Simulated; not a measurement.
Input (CAM-B3LYP/def2-TZVPD):

Input:
```yaml
crystal:
  periodic: [false, false, false]
  atoms:
    - {symbol: C, position_ang: [3.16962143, 0.17341571, -0.04863597]}
    - {symbol: C, position_ang: [1.83762336, -0.40252042, 0.42256676]}
    - {symbol: C, position_ang: [0.63126389, 0.27734255, -0.22100389]}
    - {symbol: C, position_ang: [-0.70580025, -0.28973673, 0.24932595]}
    - {symbol: C, position_ang: [-1.89920491, 0.38863199, -0.40666742]}
    - {symbol: O, position_ang: [-3.15095919, -0.09492764, 0.07046537]}
    - {symbol: H, position_ang: [3.28351635, 0.06643032, -1.13014029]}
    - {symbol: H, position_ang: [4.01347116, -0.33033519, 0.42616197]}
    - {symbol: H, position_ang: [3.24228494, 1.23801926, 0.18649859]}
    - {symbol: H, position_ang: [1.76248116, -0.31118897, 1.51081349]}
    - {symbol: H, position_ang: [1.80392986, -1.47495538, 0.20472148]}
    - {symbol: H, position_ang: [0.70564957, 0.18547606, -1.31045777]}
    - {symbol: H, position_ang: [0.66578459, 1.35083523, -0.00421456]}
    - {symbol: H, position_ang: [-0.79731862, -0.18649518, 1.33445359]}
    - {symbol: H, position_ang: [-0.74104193, -1.36453734, 0.03244710]}
    - {symbol: H, position_ang: [-1.83530440, 0.28690060, -1.49829904]}
    - {symbol: H, position_ang: [-1.89632263, 1.45649384, -0.18008232]}
    - {symbol: H, position_ang: [-3.20047779, -1.04002092, -0.10913799]}
basis:
  gaussian:
    orbitals: def2-TZVPD
hamiltonian:
  xc: {name: CAM-B3LYP}
total_charge: 1
magnetization: {spin_polarized: true, initial_magnetization: 1}
```

Output:

```
Functional definition: CAM-B3LYP
integrals: 0.40 GiB planned
1666 factors; their error is unknown
integrals: 0.45 GiB planned
826 factors; integrals over basis functions are off by at most 9.1e-6 eV
0.49 GiB of the device are held for the grids
2.52 GiB of device memory are held for the factors and their scratch space
mean field: 3.03 GiB planned
mean field evaluation 1: about -7401.9857 eV, gradient 5.7e1 eV
mean field evaluation 2: about -7396.9856 eV, gradient 6.2e1 eV
mean field evaluation 4: about -7416.6159 eV, gradient 4.7e0 eV
mean field evaluation 8: about -7416.9058 eV, gradient 4.3e-1 eV
mean field evaluation 16: about -7416.8725 eV, gradient 1.9e-2 eV
mean field evaluation 32: about -7416.8725 eV, gradient 6.2e-5 eV
mean field -7416.87249598 eV, -272.5650368904 hartree, gradient 3.5e-5 eV, S^2 0.755795; 6 other end points of the search recorded, 0 dependent functions left out
reference -7416.87265938 eV, -272.5650428952 hartree; 25, 24 occupied and 308, 309 virtual orbitals, 1666 factors
Total energy: -7416.87265938 eV, -272.5650428952 hartree
```

This state (charge 1, doublet) is run at the relaxed geometry of the species with charge 0 and multiplicity 1.
